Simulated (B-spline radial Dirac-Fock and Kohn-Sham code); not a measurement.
These are calculated numbers from an atomic code on a B-spline grid; the model is Dirac-Fock (average of configuration) total-energy differences with a finite nucleus, the Breit interaction including its frequency dependence, and self-energy and vacuum-polarisation corrections. The model has no electron correlation.

Q: Identify the element and charge state from the binding energies below (tabulated ground configuration; the least bound level is included).

```
level  binding energy (eV)
   1s             139681.2
3p3/2               6497.6
4p1/2               2873.7
4p3/2               2509.3
4d3/2               2204.9
4f5/2               1740.3
   5s               1481.6
```

A: Es³⁷⁺: Z = 99 with 62 electrons, [Kr] 4d10 4f14 5s2. The hydrogen-like estimate √(E/Ry) = 101.3 for the K level lies 2.3 above Z (screening lowers it, relativity raises it); the outermost level, at 1481.6 eV, fixes the charge.

Q: An atom or ion in its tabulated ground configuration has these computed binding energies (the last is its least bound level). Which is it?

```csv
level,binding energy (eV)
1s,42279.5
2s,8333.9
2p1/2,7958.5
2p3/2,7511.4
3p1/2,2819.7
3p3/2,2717.1
3d,2485.7
```

A: Ce³⁶⁺: Z = 58 with 22 electrons, [Ar] 3d4. The hydrogen-like estimate √(E/Ry) = 55.7 for the K level lies 2.3 below Z (screening lowers it, relativity raises it); the outermost level, at 2485.7 eV, fixes the charge.

Q: An atom or ion in its tabulated ground configuration has these computed binding energies (the last is its least bound level). Which is it?

```tsv
level	binding energy (eV)
1s	31047.4
2s	5252.7
3p1/2	1334.1
3d3/2	1058.4
3d5/2	1048.6
4s	597.4
4p	544.2
```

A: Sb¹⁹⁺: Z = 51 with 32 electrons, [Ar] 3d10 4s2 4p2. The hydrogen-like estimate √(E/Ry) = 47.8 for the K level lies 3.2 below Z (screening lowers it, relativity raises it); the outermost level, at 544.2 eV, fixes the charge.

Q: Identify the element and charge state from the binding energies below (tabulated ground configuration; the least bound level is included).

| level | binding energy (eV) |
| --- | --- |
| 1s | 54447.8 |
| 2p1/2 | 9246.5 |
| 3s | 2713.3 |
| 3p1/2 | 2509.0 |
| 3p3/2 | 2340.9 |
| 4s | 1023.3 |
| 4d | 748.2 |

A: Dy²²⁺: Z = 66 with 44 electrons, [Kr] 4d8. The hydrogen-like estimate √(E/Ry) = 63.3 for the K level lies 2.7 below Z (screening lowers it, relativity raises it); the outermost level, at 748.2 eV, fixes the charge.
